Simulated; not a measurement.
Values are calculated unless marked as measured or tabulated.
C II, 5 electrons, occupied as 1s1.5 2s2 2p1.5 (fractional occupations, a model configuration).

Level of theory: non-relativistic Kohn-Sham, PBE, spin-unpolarised, spherical densities, point nucleus (a radial shooting solver on a logarithmic mesh with Libxc functionals).

Energy parts (eV):
| part | energy |
|---|---|
| total | -875.085 |
| kinetic | 872.092 |
| electron-nucleus | -1988.455 |
| Hartree | 352.363 |
| exchange-correlation | -111.085 |

Orbitals (lengths in bohr, moments of r in powers of bohr; <r^-3> diverges for s and p1/2; r(max) is where P^2 peaks; r(90%) holds 90 % of the orbital's charge):
orbital  occ.  eigenvalue (eV)  r(max)  r(90%)    <r^2>  <r^-3>
1s        1.5        -312.7099  0.1711   0.472  0.09377       -
2s          2         -27.9063   1.113    2.18    2.298       -
2p        1.5         -19.1734   1.007    2.31    2.383   2.912

The highest occupied level is 2p at -19.173 eV. Virial ratio -V/T = 2.00343. Summed over all electrons, <r^2> = 8.311 bohr^2, which gives a Langevin (diamagnetic) susceptibility term of -6.58 x 10^-6 cm^3/mol.

Run on one thread of a shared host, so times are rough (Arm Neoverse N1): 0.06 s of CPU time, 0.06 s wall, 12 iterations on 2476 mesh points.
